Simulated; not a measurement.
Consider the isomerisation: `CB[SiH2]Cl` → `BC([SiH3])Cl`.

Isolated molecules relaxed with PBE0-D4/def2-TZVP; ΔE leaves out vibrations. CCSD(T)/CBS is the MP2 limit (def2-TZVPP, def2-QZVPP) plus CCSD(T) − MP2 in def2-TZVPP, frozen cores. Functionals use def2-TZVPP. B3LYP here is the variant with VWN-RPA as its local correlation; programs differ in this. HSE06 is defined as in plane-wave codes. Each species was taken in one conformer, which may not be the lowest.

```json
{"level": "B97M-V", "ΔE (kcal/mol)": "36.7", "difference from CCSD(T)/CBS": "3.4"}
{"level": "PBE0-D4", "ΔE (kcal/mol)": "34.4", "difference from CCSD(T)/CBS": "1.1"}
{"level": "B3LYP-D4", "ΔE (kcal/mol)": "33.1", "difference from CCSD(T)/CBS": "-0.2"}
{"level": "BHLYP-D4", "ΔE (kcal/mol)": "34.1", "difference from CCSD(T)/CBS": "0.8"}
{"level": "CAM-B3LYP-D4", "ΔE (kcal/mol)": "33.4", "difference from CCSD(T)/CBS": "0.1"}
{"level": "ωB97M-V", "ΔE (kcal/mol)": "32.7", "difference from CCSD(T)/CBS": "-0.6"}
{"level": "PBE0", "ΔE (kcal/mol)": "35.0", "difference from CCSD(T)/CBS": "1.7"}
{"level": "B3LYP", "ΔE (kcal/mol)": "34.3", "difference from CCSD(T)/CBS": "1.0"}
{"level": "HSE06", "ΔE (kcal/mol)": "34.9", "difference from CCSD(T)/CBS": "1.6"}
{"level": "LC-ωPBE", "ΔE (kcal/mol)": "35.1", "difference from CCSD(T)/CBS": "1.8"}
{"level": "HF/def2-SVP", "ΔE (kcal/mol)": "36.1", "difference from CCSD(T)/CBS": "2.8"}
{"level": "CCSD(T)/def2-SVP", "ΔE (kcal/mol)": "32.6", "difference from CCSD(T)/CBS": "-0.7"}
{"level": "MP2/def2-TZVPP", "ΔE (kcal/mol)": "32.5", "difference from CCSD(T)/CBS": "-0.8"}
{"level": "HF/def2-QZVPP", "ΔE (kcal/mol)": "35.7", "difference from CCSD(T)/CBS": "2.4"}
{"level": "MP2/def2-QZVPP", "ΔE (kcal/mol)": "32.7", "difference from CCSD(T)/CBS": "-0.6"}
{"level": "HF/CBS(def2)", "ΔE (kcal/mol)": "35.6", "difference from CCSD(T)/CBS": "2.3"}
{"level": "CCSD(T)/CBS", "ΔE (kcal/mol)": "33.3", "difference from CCSD(T)/CBS": "0"}
```

Task: What do rigid-rotor, harmonic-oscillator terms from PBE0-D4/def2-TZVP frequencies (298.15 K, 1 bar) make of the CCSD(T)/CBS value? (Best estimate.)

Result: Computed: ΔZPE = -2.0 kcal/mol, ΔH = +31.0 kcal/mol, ΔS = -18 J/(mol·K), ΔG = +32.2 kcal/mol. Modes under 50 cm⁻¹ make the entropy rough.

Largest T1 diagnostic among the species: 0.011.

In def2-TZVPP, CCSD(T) changes the Hartree–Fock value by −2.9 kcal/mol (the triples alone add −0.8 kcal/mol) and MP2 changes it by −3.2 kcal/mol. From BLYP to BHLYP (50 % exact exchange), in def2-TZVPP and without D4, ΔE moves by +1.3 kcal/mol.

CCSD(T)/CBS has its own doubt, a few kJ/mol and more with outer-core shells, so smaller differences from it don't rank the levels.

Wall times of runs on species here (10 atoms): CCSD(T)/def2-SVP single point (2 runs), 4 to 6 s each; PBE0-D4/def2-TZVPP single point (2 runs), 4.7 to 7.5 s each; CAM-B3LYP-D4/def2-TZVPP single point (2 runs), 5.5 to 9.5 s each; wB97M-V/def2-TZVPP single point (2 runs), 18 to 25 s each; PBE0-D4/def2-TZVP relaxation (2 runs), 69 s to 1.9 min each; PBE0-D4/def2-TZVP vibrational analysis (2 runs), 3 to 4.4 min each. They ran on 2 threads of Arm Neoverse V1 or Intel Xeon Platinum 8259CL. The hosts were shared, so the times are rough. The program was a development build.
